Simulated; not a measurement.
Total energies of Nb(NEt)Cl3 (C2H5Cl3NNb) from the program at PBE-D4/def2-TZVP, gas phase (1 Eh = 27.2114 eV = 2625.5 kJ/mol). The reference geometry is relaxed at B3LYP-D4/def2-SVP.

Cartesian coordinates in Å:
```
Nb -1.4889 -1.5292 -0.3108
N -0.3297 -0.4162 0.3383
C 0.6371 0.5235 0.8194
C 1.2290 1.3702 -0.3091
H 0.1520 1.1695 1.5741
H 1.4349 -0.0330 1.3447
H 1.9670 2.0803 0.0956
H 1.7310 0.7321 -1.0523
H 0.4405 1.9418 -0.8217
Cl -2.3325 -2.7243 1.4820
Cl -0.3357 -2.8696 -1.8035
Cl -3.1048 -0.2450 -1.3568
```

```tsv
state	geometry	energy (Eh)
charge 0 singlet	reference	-1571.20817
charge 1 doublet	reference	-1570.86078
charge 0 triplet	relaxed at B3LYP-D4/def2-SVP	-1571.09922
free Nb atom (sextet)	–	-56.83927
free N atom (quartet)	–	-54.53214
free C atom (triplet)	–	-37.79597
free H atom (doublet)	–	-0.49962
free Cl atom (doublet)	–	-459.95840
```

In the def2 sets Nb takes a core potential; there is no spin–orbit coupling.

**Question.** Work out the vertical ionisation energy to the doublet.

**Answer.** E(charge 1 doublet) − E(charge 0 singlet) = -1570.86078 − (-1571.20817) = 0.34739 Eh = 9.45 eV. For comparison, −ε of the highest occupied level is 6.89 eV at this level, 2.56 eV less.

**Question.** Which of the charge 0 states is lowest, and how far above it are the others?

**Answer.** The singlet. triplet: -1571.09922 − (-1571.20817) = 0.10895 Eh = 286.0 kJ/mol.

**Question.** What is the binding energy per atom against free atoms?

**Answer.** Atoms: 1 × (-56.83927) + 1 × (-54.53214) + 2 × (-37.79597) + 5 × (-0.49962) + 3 × (-459.95840) = -1569.33665 Eh. Binding: -1569.33665 − (-1571.20817) = 1.87152 Eh = 50.93 eV, or 4.24 eV for each of 12 atoms (no zero-point energy, no counterpoise term).

At PBE-D4/def2-TZVP the gap within one spin of the charge 1 doublet nearly closes, so an electron or hole may be smeared out by delocalisation error.

Cost: 3 timed runs behind this (PBE-D4/def2-TZVP single point; inputs of 12 atoms) took 3.6 to 17 s of wall time each, on 4 threads of Arm Neoverse V2. Launch command: `dft run in.yaml --threads 4 --pin off --events-out ev --progress --plain --max-ram 8704MiB`. The hosts were shared, so the times are rough. The program was a development build.
